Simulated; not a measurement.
```yaml
crystal:
  periodic: [false, false, false]
  atoms:
    - {symbol: Ti, position_ang: [-0.000017, 0.000022, -0.000047]}
    - {symbol: N, position_ang: [-0.072361, -0.053559, 1.908786]}
    - {symbol: C, position_ang: [0.257021, 1.159859, 2.621951]}
    - {symbol: C, position_ang: [-0.501304, -1.125151, 2.771329]}
    - {symbol: H, position_ang: [-0.599066, 1.539976, 3.222235]}
    - {symbol: H, position_ang: [0.546998, 1.959416, 1.916286]}
    - {symbol: H, position_ang: [1.104918, 1.013284, 3.325227]}
    - {symbol: H, position_ang: [-0.764050, -2.016482, 2.179981]}
    - {symbol: H, position_ang: [0.288888, -1.416698, 3.496163]}
    - {symbol: H, position_ang: [-1.395688, -0.843548, 3.370158]}
    - {symbol: N, position_ang: [1.825139, -0.039744, -0.564796]}
    - {symbol: C, position_ang: [2.086561, -0.358773, -1.950209]}
    - {symbol: C, position_ang: [3.022392, 0.119122, 0.221078]}
    - {symbol: H, position_ang: [2.651214, 0.448329, -2.464762]}
    - {symbol: H, position_ang: [1.139742, -0.503333, -2.501562]}
    - {symbol: H, position_ang: [2.682298, -1.291761, -2.061356]}
    - {symbol: H, position_ang: [2.770228, 0.335533, 1.271208]}
    - {symbol: H, position_ang: [3.651957, -0.798112, 0.208814]}
    - {symbol: H, position_ang: [3.659420, 0.948197, -0.155240]}
    - {symbol: N, position_ang: [-0.822942, 1.604161, -0.633513]}
    - {symbol: C, position_ang: [-2.077452, 1.992283, -0.029316]}
    - {symbol: C, position_ang: [-0.328085, 2.562188, -1.589330]}
    - {symbol: H, position_ang: [-2.007715, 2.973448, 0.490463]}
    - {symbol: H, position_ang: [-2.397212, 1.243935, 0.718402]}
    - {symbol: H, position_ang: [-2.892035, 2.081513, -0.779984]}
    - {symbol: H, position_ang: [0.639238, 2.233798, -2.001213]}
    - {symbol: H, position_ang: [-1.030924, 2.702998, -2.438434]}
    - {symbol: H, position_ang: [-0.175470, 3.564678, -1.131568]}
    - {symbol: N, position_ang: [-0.929808, -1.510748, -0.710560]}
    - {symbol: C, position_ang: [-2.192772, -1.556303, -1.402751]}
    - {symbol: C, position_ang: [-0.266344, -2.793206, -0.642757]}
    - {symbol: H, position_ang: [-2.080996, -1.923450, -2.447033]}
    - {symbol: H, position_ang: [-2.645008, -0.553058, -1.449459]}
    - {symbol: H, position_ang: [-2.916748, -2.234502, -0.902063]}
    - {symbol: H, position_ang: [0.710125, -2.699702, -0.133737]}
    - {symbol: H, position_ang: [-0.863991, -3.542854, -0.080746]}
    - {symbol: H, position_ang: [-0.076161, -3.221746, -1.651665]}
basis:
  gaussian: {orbitals: def2-mTZVPP, fitting: {mean_field: def2-universal-jkfit}}
hamiltonian: {xc: {name: SVWN5}}
scf: {omitted_lower_state_checks: [starts]}
```

```sh
$ dft run in.yaml --threads 2 --pin off --events-out ev --progress --plain --max-ram 22528MiB --backend cuda --devices 0, --max-vram 18GiB
```

It prints (some lines left out):

```
Functional definition: SVWN5
1604 factors; integrals over basis functions are off by at most 3.9e-1 eV
mean field evaluation 1: about -37529.9967 eV, gradient 1.6e2 eV
mean field evaluation 2: about -37029.1168 eV, gradient 5.5e2 eV
mean field evaluation 4: about -37466.2557 eV, gradient 3.0e2 eV
mean field evaluation 8: about -37584.9828 eV, gradient 1.2e1 eV
mean field evaluation 16: about -37585.2754 eV, gradient 1.3e-2 eV
mean field -37585.27540443 eV, -1381.2333948981 hartree, gradient 7.9e-5 eV, S^2 0.000000; 0 other end points of the search recorded, 0 dependent functions left out
reference -37585.27546383 eV, -1381.2333970812 hartree; 61, 61 occupied and 340, 340 virtual orbitals, 1604 factors
Total energy: -37585.27546383 eV, -1381.2333970812 hartree
Checks for a lower state left out: starts
```

Run time 3.1 s (2 threads of AMD EPYC 7R13 on a shared host and a share (18 GiB) of an NVIDIA H100 80GB HBM3), peak host memory 0.86 GiB.
